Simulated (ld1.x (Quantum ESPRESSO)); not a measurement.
# Rb: TM pseudisation with revPBE, scalar-relativistic reference atom.

```json
{"Element": "rubidium (Rb)", "Generator": "ld1.x (Quantum ESPRESSO) 7.5", "Type": "norm-conserving Troullier–Martins (Kleinman–Bylander form)", "Functional": "revPBE", "Relativity": "scalar-relativistic", "Frozen core": "[Ar] 3d10", "Valence charge": "9", "Reference configuration": "4s2 4p6 5s1 5p0", "Partial waves": "4p (bound): rc 2.15 bohr; 4d channel at 0.05 Ry: rc 2.45 bohr; 4s (bound): rc 2.50 bohr", "Local potential": "the s channel", "Core correction": "none"}
```

Occupied shells without a wave of their own: 5s. They enter only through the test configuration that unscreens the potential.

Results:

```
Cutoffs needed           : 18 Ry and 30 Ry (the cutoffs (Ry, on a coarse ladder) from which the occupation-weighted sum of valence levels, in a spherical-Bessel basis at the reference potential, stays within 10 and 1 mRy of its value at 400 Ry)
Ghost test               : no extra level below or beside the all-electron valence levels (p, d, s, f tested) (spherical-Bessel basis up to 400 Ry, 20 bohr box)
Largest excitation error : -705 meV (all-electron minus pseudo) for 4s2 4p6 5s0 5p0, out of 5 test configurations
```

The potential misses its own reference levels by up to 0.4 eV.

Generation and tests took about 3.3 s on one core of a shared server CPU.
